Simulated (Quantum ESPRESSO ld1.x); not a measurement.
The numbers below are computed, except where a source is named.
Md18+, 83 electrons, occupied as [Hg] 5f3 (the NIST ground configuration).

Level of theory: Dirac Kohn-Sham, PBEsol, spin-unpolarised, spherical densities, point nucleus; open shells fill j = l - 1/2 first (ld1.x of Quantum ESPRESSO 7.5).

Energy parts (eV):
part                    energy
total                  -972742
kinetic                1272665
electron-nucleus      -2554863
Hartree                 324376
exchange-correlation    -14921

Orbitals (lengths in bohr, moments of r in powers of bohr; <r^-3> diverges for s and p1/2; r(max) is where P^2 peaks):
[
 {"orbital": "1s1/2", "occ.": "2", "eigenvalue (eV)": "-146589", "<r^2>": "0.0001978", "<r^4>": "1.162e-07", "<r^-3>": "-", "r(max)": "0.006742"},
 {"orbital": "2s1/2", "occ.": "2", "eigenvalue (eV)": "-28714.1", "<r^2>": "0.002869", "<r^4>": "0.00001498", "<r^-3>": "-", "r(max)": "0.04173"},
 {"orbital": "2p1/2", "occ.": "2", "eigenvalue (eV)": "-27762.8", "<r^2>": "0.001933", "<r^4>": "8.319e-06", "<r^-3>": "-", "r(max)": "0.02890"},
 {"orbital": "2p3/2", "occ.": "4", "eigenvalue (eV)": "-21596.2", "<r^2>": "0.003090", "<r^4>": "0.00001882", "<r^-3>": "49850", "r(max)": "0.03910"},
 {"orbital": "3s1/2", "occ.": "2", "eigenvalue (eV)": "-7745.35", "<r^2>": "0.01868", "<r^4>": "0.0005329", "<r^-3>": "-", "r(max)": "0.1186"},
 {"orbital": "3p1/2", "occ.": "2", "eigenvalue (eV)": "-7316.83", "<r^2>": "0.01662", "<r^4>": "0.0004446", "<r^-3>": "-", "r(max)": "0.1092"},
 {"orbital": "3p3/2", "occ.": "4", "eigenvalue (eV)": "-5860.85", "<r^2>": "0.02264", "<r^4>": "0.0008028", "<r^-3>": "12900", "r(max)": "0.1292"},
 {"orbital": "3d3/2", "occ.": "4", "eigenvalue (eV)": "-5215.67", "<r^2>": "0.01678", "<r^4>": "0.0004954", "<r^-3>": "2317", "r(max)": "0.09856"},
 {"orbital": "3d5/2", "occ.": "6", "eigenvalue (eV)": "-4938.79", "<r^2>": "0.01835", "<r^4>": "0.0005820", "<r^-3>": "1678", "r(max)": "0.1037"},
 {"orbital": "4s1/2", "occ.": "2", "eigenvalue (eV)": "-2356.84", "<r^2>": "0.08486", "<r^4>": "0.01030", "<r^-3>": "-", "r(max)": "0.2628"},
 {"orbital": "4p1/2", "occ.": "2", "eigenvalue (eV)": "-2159.50", "<r^2>": "0.08370", "<r^4>": "0.01025", "<r^-3>": "-", "r(max)": "0.2580"},
 {"orbital": "4p3/2", "occ.": "4", "eigenvalue (eV)": "-1760.93", "<r^2>": "0.1091", "<r^4>": "0.01724", "<r^-3>": "3597", "r(max)": "0.2957"},
 {"orbital": "4d3/2", "occ.": "4", "eigenvalue (eV)": "-1457.88", "<r^2>": "0.1057", "<r^4>": "0.01706", "<r^-3>": "620.0", "r(max)": "0.2820"},
 {"orbital": "4d5/2", "occ.": "6", "eigenvalue (eV)": "-1387.56", "<r^2>": "0.1133", "<r^4>": "0.01952", "<r^-3>": "435.4", "r(max)": "0.2923"},
 {"orbital": "4f5/2", "occ.": "6", "eigenvalue (eV)": "-988.850", "<r^2>": "0.1014", "<r^4>": "0.01766", "<r^-3>": "113.9", "r(max)": "0.2430"},
 {"orbital": "4f7/2", "occ.": "8", "eigenvalue (eV)": "-969.100", "<r^2>": "0.1048", "<r^4>": "0.01880", "<r^-3>": "105.2", "r(max)": "0.2473"},
 {"orbital": "5s1/2", "occ.": "2", "eigenvalue (eV)": "-830.086", "<r^2>": "0.3365", "<r^4>": "0.1565", "<r^-3>": "-", "r(max)": "0.5307"},
 {"orbital": "5p1/2", "occ.": "2", "eigenvalue (eV)": "-747.413", "<r^2>": "0.3554", "<r^4>": "0.1767", "<r^-3>": "-", "r(max)": "0.5405"},
 {"orbital": "5p3/2", "occ.": "4", "eigenvalue (eV)": "-638.123", "<r^2>": "0.4528", "<r^4>": "0.2852", "<r^-3>": "995.0", "r(max)": "0.6118"},
 {"orbital": "5d3/2", "occ.": "4", "eigenvalue (eV)": "-516.540", "<r^2>": "0.5161", "<r^4>": "0.3805", "<r^-3>": "155.1", "r(max)": "0.6399"},
 {"orbital": "5d5/2", "occ.": "6", "eigenvalue (eV)": "-499.182", "<r^2>": "0.5482", "<r^4>": "0.4283", "<r^-3>": "108.4", "r(max)": "0.6604"},
 {"orbital": "6s1/2", "occ.": "2", "eigenvalue (eV)": "-383.465", "<r^2>": "1.170", "<r^4>": "1.830", "<r^-3>": "-", "r(max)": "1.014"},
 {"orbital": "5f5/2", "occ.": "3", "eigenvalue (eV)": "-355.290", "<r^2>": "0.7109", "<r^4>": "0.7571", "<r^-3>": "22.36", "r(max)": "0.7224"},
 {"orbital": "5f7/2", "occ.": "0", "eigenvalue (eV)": "-351.483", "<r^2>": "0.7287", "<r^4>": "0.7937", "<r^-3>": "20.66", "r(max)": "0.7324"},
 {"orbital": "6p1/2", "occ.": "0", "eigenvalue (eV)": "-350.296", "<r^2>": "1.280", "<r^4>": "2.203", "<r^-3>": "-", "r(max)": "1.057"},
 {"orbital": "6p3/2", "occ.": "0", "eigenvalue (eV)": "-315.802", "<r^2>": "1.557", "<r^4>": "3.239", "<r^-3>": "324.2", "r(max)": "1.176"},
 {"orbital": "7s1/2", "occ.": "0", "eigenvalue (eV)": "-224.195", "<r^2>": "3.166", "<r^4>": "13.11", "<r^-3>": "-", "r(max)": "1.746"}
]

The highest occupied level is 5f5/2 at -355.29 eV. The density falls to 0.001 e/bohr^3 at r = 2.00 bohr. Summed over all electrons, <r^2> = 16.71 bohr^2, which gives a Langevin (diamagnetic) susceptibility term of -13.2 x 10^-6 cm^3/mol. For comparison, the ionisation energy in NIST's Atomic Spectra Database is 386 eV (theoretical). In exact Kohn-Sham theory the highest level is minus the ionisation energy, but local and semilocal functionals leave it too shallow, through self-interaction and a potential that decays too fast; potentials with the right tail come closer.

Beside tabulated values, note that spin-unpolarised runs miss the spin-polarisation part of the exchange energy of open shells.

Cost: the calculation behind this took 2.3 s of wall time on one thread (processor not recorded).
